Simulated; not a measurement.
Input (B3LYP-D3(BJ)/def2-TZVP):

Input:
```yaml
crystal:
  periodic: [false, false, false]
  atoms:
    - {symbol: Zn, position_ang: [-0.00168057, 0.00413436, 0.00360512]}
    - {symbol: C, position_ang: [1.57509415, 0.24354054, -1.27219284]}
    - {symbol: H, position_ang: [2.27886253, -0.58114536, -1.19803860]}
    - {symbol: H, position_ang: [2.12786001, 1.15526084, -1.06266419]}
    - {symbol: H, position_ang: [1.25266268, 0.29622344, -2.30849326]}
    - {symbol: C, position_ang: [-1.57026727, -0.24663390, 1.28723822]}
    - {symbol: H, position_ang: [-2.13124643, -1.15056415, 1.06567577]}
    - {symbol: H, position_ang: [-2.26970646, 0.58345255, 1.23911563]}
    - {symbol: H, position_ang: [-1.23580915, -0.32314218, 2.31836404]}
basis:
  gaussian:
    orbitals: def2-TZVP
hamiltonian:
  xc: b3lyp
  dispersion: d3bj
relax: {f_tol: 0.002, max_steps: 150}
```

End of the output:

```
reference -50594.03468753 eV, -1859.2964808983 hartree; 24, 24 occupied and 122, 122 virtual orbitals, 1149 factors
relax step   1: F+E_penalty+E_count = -50594.25477204 eV  Δ(F+E_penalty+E_count) = +0.000e0 eV  max|allowed force component| = 5.732e-1 eV/Å  Δτ_max = 0.0000 Å  (27 SCF iters, accepted)
these checks for a lower state are left out or cut short: starts, cluster_reference, orbital_swaps, neighbouring_geometries, increment
integrals: 0.07 GiB planned
1149 factors; their error is unknown
mean field: 0.60 GiB planned
mean field evaluation 16: about -50594.0537 eV, gradient 4.3e0 eV
mean field -50594.11940456 eV, -1859.2995941918 hartree, gradient 1.2e-5 eV, S^2 0.000000; 0 other end points of the search recorded, 0 dependent functions left out
the calculation of the forces begins
reference -50594.11966982 eV, -1859.2996039398 hartree; 24, 24 occupied and 122, 122 virtual orbitals, 1149 factors
relax step   2: F+E_penalty+E_count = -50594.34287499 eV  Δ(F+E_penalty+E_count) = -8.810e-2 eV  max|allowed force component| = 3.199e-1 eV/Å  Δτ_max = 0.0798 Å  (31 SCF iters, accepted)
these checks for a lower state are left out or cut short: starts, cluster_reference, orbital_swaps, neighbouring_geometries, increment
integrals: 0.07 GiB planned
1149 factors; their error is unknown
mean field: 0.61 GiB planned
mean field -50594.12961868 eV, -1859.2999695536 hartree, gradient 6.2e-6 eV, S^2 0.000000; 0 other end points of the search recorded, 0 dependent functions left out
the calculation of the forces begins
reference -50594.12988388 eV, -1859.2999792995 hartree; 24, 24 occupied and 122, 122 virtual orbitals, 1149 factors
relax step   3: F+E_penalty+E_count = -50594.35421906 eV  Δ(F+E_penalty+E_count) = -1.134e-2 eV  max|allowed force component| = 4.680e-2 eV/Å  Δτ_max = 0.0306 Å  (31 SCF iters, accepted)
these checks for a lower state are left out or cut short: starts, cluster_reference, orbital_swaps, neighbouring_geometries, increment
integrals: 0.07 GiB planned
1149 factors; their error is unknown
mean field: 0.61 GiB planned
mean field evaluation 32: about -50594.1297 eV, gradient 2.9e-1 eV
mean field -50594.12981645 eV, -1859.2999768218 hartree, gradient 5.1e-6 eV, S^2 0.000000; 0 other end points of the search recorded, 0 dependent functions left out
the calculation of the forces begins
reference -50594.13008142 eV, -1859.2999865591 hartree; 24, 24 occupied and 122, 122 virtual orbitals, 1149 factors
relax step   4: F+E_penalty+E_count = -50594.35454938 eV  Δ(F+E_penalty+E_count) = -3.303e-4 eV  max|allowed force component| = 4.351e-4 eV/Å  Δτ_max = 0.0053 Å  (32 SCF iters, accepted)
integrals: 0.07 GiB planned
1149 factors; their error is unknown
mean field: 0.61 GiB planned
mean field -50594.12981645 eV, -1859.2999768218 hartree, gradient 1.9e-5 eV, S^2 0.000000; 1 other end points of the search recorded, 0 dependent functions left out
the calculation of the forces begins
reference -50594.13008142 eV, -1859.2999865591 hartree; 24, 24 occupied and 122, 122 virtual orbitals, 1149 factors
Total energy: -50594.35481434 eV, -1859.3082453417 hartree
Atom 0 at     0.002705    -0.001887     0.007914 Å, force     0.000062    -0.000081     0.000071 eV/Å
Atom 1 at     1.509439     0.232745    -1.217951 Å, force    -0.000262    -0.000044     0.000209 eV/Å
Atom 2 at     2.211132    -0.600332    -1.137671 Å, force     0.000259    -0.000358     0.000054 eV/Å
Atom 3 at     2.053140     1.153683    -0.996389 Å, force     0.000074     0.000396     0.000230 eV/Å
Atom 4 at     1.165828     0.285186    -2.253329 Å, force    -0.000376     0.000004    -0.000306 eV/Å
Atom 5 at    -1.503756    -0.236880     1.234045 Å, force     0.000261     0.000026    -0.000216 eV/Å
Atom 6 at    -2.060064    -1.146856     0.998890 Å, force    -0.000136    -0.000370    -0.000199 eV/Å
Atom 7 at    -2.194721     0.606480     1.169740 Å, force    -0.000087     0.000435    -0.000236 eV/Å
Atom 8 at    -1.157934    -0.311013     2.267362 Å, force     0.000206    -0.000009     0.000392 eV/Å
Dipole moment:    -0.000024     0.000031    -0.000024 e Å
```
